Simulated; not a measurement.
Spin states of [W(O)2(OH)]+ ([O]=[W+](=[O])[OH]). Each multiplicity (1, 3) was relaxed separately from this start (or a copy with other small noise):

```xyz
5

W      0.4844    -0.0584     0.5607
O      1.7857    -0.7683    -0.3322
O     -0.3115    -1.1669     1.5909
O     -0.6692     0.7986    -0.5675
H     -1.2894     1.1949    -1.2519
```

Charge 1. Energies are electronic, without zero-point terms. Only these multiplicities were tried. The multiplicity alone is fixed; the spatial state is the one that the search reached.

Problem. Which multiplicity is lowest with PBE0/def2-TZVP with def2 ECPs (unrestricted), and by how much?

Solution. Singlet < triplet. The singlet lies lowest; the triplet follows 42.5 kcal/mol above it.

| state | ΔE (kcal/mol) | <S²> | point group | bonding | Hessian |
|---|---|---|---|---|---|
| singlet | 0.0 | 0.00 | Cs | same bonds, pyramidal, angles summing to 318° | minimum |
| triplet | 42.5 | 2.01 | C1 | same bonds, pyramidal, angles summing to 346° | minimum |

- singlet: distances W1–O2 1.675 Å, W1–O3 1.675 Å, W1–O4 1.810 Å; angles at W1 104, 107, 107°.
- triplet: distances W1–O2 1.842 Å, W1–O3 1.668 Å, W1–O4 1.806 Å; angles at W1 108, 117, 121°.

Spin–orbit coupling is left out, which matters for heavy atoms.
